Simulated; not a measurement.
Input and output for C2H8N2Si (`C[SiH](N)C=N`).

```yaml
crystal:
  periodic: [false, false, false]
  atoms:
    - {symbol: C, position_ang: [-0.843756, -0.427205, 1.495953]}
    - {symbol: Si, position_ang: [-0.445381, 0.322439, -0.164673]}
    - {symbol: N, position_ang: [-0.321187, -0.929229, -1.338261]}
    - {symbol: C, position_ang: [1.231428, 1.199676, -0.107471]}
    - {symbol: N, position_ang: [2.268052, 0.779258, -0.710348]}
    - {symbol: H, position_ang: [-0.823356, 0.338215, 2.275555]}
    - {symbol: H, position_ang: [-0.108512, -1.191220, 1.761250]}
    - {symbol: H, position_ang: [-1.836703, -0.882820, 1.499004]}
    - {symbol: H, position_ang: [-1.470347, 1.343936, -0.532685]}
    - {symbol: H, position_ang: [-0.465782, -0.751648, -2.318212]}
    - {symbol: H, position_ang: [-0.557946, -1.877436, -1.100229]}
    - {symbol: H, position_ang: [1.354518, 2.123903, 0.473861]}
    - {symbol: H, position_ang: [2.039472, -0.082470, -1.218944]}
basis:
  gaussian: {orbitals: "6-31++G**"}
hamiltonian: {xc: {name: PBEsol}, dispersion: d4}
scf: {lower_state_search: off}
output: {forces: true}
```

```sh
$ dft run in.yaml --threads 4 --pin off --events-out ev --progress --plain --max-ram 10444MiB
```

It prints (some lines left out):

```
Functional definition: PBEsol
1517 factors; their error is unknown
mean field evaluation 1: about -12993.2464 eV, gradient 1.0e2 eV
mean field evaluation 2: about -12924.2672 eV, gradient 1.8e2 eV
mean field evaluation 4: about -13014.3667 eV, gradient 2.8e1 eV
mean field evaluation 8: about -13016.1485 eV, gradient 2.2e-1 eV
mean field evaluation 16: about -13016.0808 eV, gradient 2.2e-4 eV
mean field -13016.08079218 eV, -478.3321464960 hartree, gradient 3.7e-6 eV, S^2 0.000000; 0 other end points of the search recorded, 0 dependent functions left out
reference -13016.08088429 eV, -478.3321498811 hartree; 24, 24 occupied and 123, 123 virtual orbitals, 1517 factors
Total energy: -13016.17335798 eV, -478.3355482266 hartree
Atom 0 at    -0.843756    -0.427205     1.495953 Å, force     0.027103     0.041987    -0.177288 eV/Å
Atom 1 at    -0.445381     0.322439    -0.164673 Å, force    -0.089127     0.315581     0.294754 eV/Å
Atom 2 at    -0.321187    -0.929229    -1.338261 Å, force     0.305508     0.071719     0.059885 eV/Å
Atom 3 at     1.231428     1.199676    -0.107471 Å, force    -0.758606     0.099335     0.302810 eV/Å
Atom 4 at     2.268052     0.779258    -0.710348 Å, force     1.135630     0.138359    -0.253876 eV/Å
Atom 5 at    -0.823356     0.338215     2.275555 Å, force     0.009945     0.281791     0.291624 eV/Å
Atom 6 at    -0.108512    -1.191220     1.761250 Å, force     0.280411    -0.282763     0.107466 eV/Å
Atom 7 at    -1.836703    -0.882820     1.499004 Å, force    -0.377366    -0.168700     0.008049 eV/Å
Atom 8 at    -1.470347     1.343936    -0.532685 Å, force    -0.201972     0.184878    -0.074231 eV/Å
Atom 9 at    -0.465782    -0.751648    -2.318212 Å, force    -0.080475     0.108862    -0.616655 eV/Å
Atom 10 at    -0.557946    -1.877436    -1.100229 Å, force    -0.126272    -0.607247     0.149363 eV/Å
Atom 11 at     1.354518     2.123903     0.473861 Å, force     0.021300     0.365714     0.236427 eV/Å
Atom 12 at     2.039472    -0.082470    -1.218944 Å, force    -0.146077    -0.549516    -0.328327 eV/Å
Dipole moment:    -0.586454    -0.367452     0.032420 e Å
Checks for a lower state left out: stability, starts, cluster_reference, orbital_swaps, neighbouring_geometries, increment
```

Run time 1.1 s (4 threads of an Arm Neoverse V2 on a shared host); peak host memory 0.61 GiB.
